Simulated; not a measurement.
Coulomb parameter of the 5f shell of the mendelevium ion Md+ in the model configuration [Rn] 5f13 7s1, as a second difference U = [E(n + 0.5) + E(n - 0.5) - 2 E(n)] / (0.5)^2 with all orbitals relaxed. "Bare": the charge of the atom changes with n. "Screened": the 7s shell takes up the change at fixed total charge, which measures U(5f,5f) + U(7s,7s) - 2 U(5f,7s). Method: scalar-relativistic Kohn-Sham, PBEsol, spin-unpolarised, spherical densities, point nucleus; computed with a radial shooting solver on a logarithmic mesh with Libxc functionals.

\begin{tabular}{lrr}
case & configuration & E - E(n) (eV) \\ \hline
start & [Rn] 5f13 7s1 & 0.000 \\
bare +0.5 & [Rn] 5f13.5 7s1 & -4.589 \\
bare -0.5 & [Rn] 5f12.5 7s1 & 7.914 \\
screened +0.5 & [Rn] 5f13.5 7s0.5 & -0.865 \\
screened -0.5 & [Rn] 5f12.5 7s1.5 & 1.908 \\
\end{tabular}

U(bare) = 13.302 eV, U(screened by 7s) = 4.170 eV, against the Slater integral F0(5f,5f) = 23.060 eV with frozen orbitals.

Cost: 5 timed runs behind this needed 0.22 to 0.25 s of wall time each (median 0.23 s), on one thread (processor not recorded).
